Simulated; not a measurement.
Reactions of `O[Si](O)(F)[SiH3]`.

Gas-phase electronic energies from the program, PBE0-D4/def2-TZVP geometries. CCSD(T)/CBS adds triple-zeta CCSD(T) − MP2 to the extrapolated MP2 energy (def2 sets, frozen cores). This one scheme is used for every species. DFT in def2-TZVPP. For Ga, Ge, Sc outer-core shells are correlated without core-valence functions, which leaves a few kJ/mol of doubt a bond. Scalar relativity is left out up to krypton. Each species was taken in one conformer, which may not be the lowest.

```tsv
reaction	CCSD/CBS(def2) (kJ/mol)	PBE-D4 (kJ/mol)	CCSD(T)/CBS(def2) (kJ/mol)
`O[Si](O)(F)[SiH3]` + `C=CCCF` → `C=CCC[SiH3]` + `O[Si](O)(F)F`	-239	-202	-237
`O[Si](O)(F)[SiH3]` + `[BH2][GeH2][O]C` → `B[Si](O)(F)[SiH3]` + `C[O][GeH2][OH]`	107	95	106
`O[Si](O)(F)[SiH3]` + `[CH3][Ga]([CH3])[OH]` → `[CH3][Ga]([CH3])[O][SiH3]` + `O[SiH](O)F`	-120	-87	-117
`O[Si](O)(F)[SiH3]` + `BC(=O)O` → `B[Si](O)(F)[SiH3]` + `O=C(O)O`	156	140	157
`O[Si](O)(F)[SiH3]` + `CCOBO` → `O[SiH](F)[SiH3]` + `CCOB(O)O`	2	1	3
`O[Si](O)(F)[SiH3]` + `[CH3][AlH][SH]` → `[CH3][AlH][S][SiH3]` + `O[SiH](O)F`	-73	-57	-73
`O[Si](O)(F)[SiH3]` + `[CH3][Sc]([Cl])[Cl]` → `C[Si](O)(O)[SiH3]` + `[F][Sc]([Cl])[Cl]`	-69	-93	-72
```

Largest T1 diagnostic: 0.019, for `BC(=O)O`.

Wall times of runs on species here: PBE0-D4/def2-TZVP vibrational analysis (13 runs), 41 s to 5 min each. They ran on 2 to 4 threads of various AMD EPYC and Arm Neoverse processors (where recorded), plus one NVIDIA H100 GPU for one of the runs. Some shared hosts and GPUs; development build.
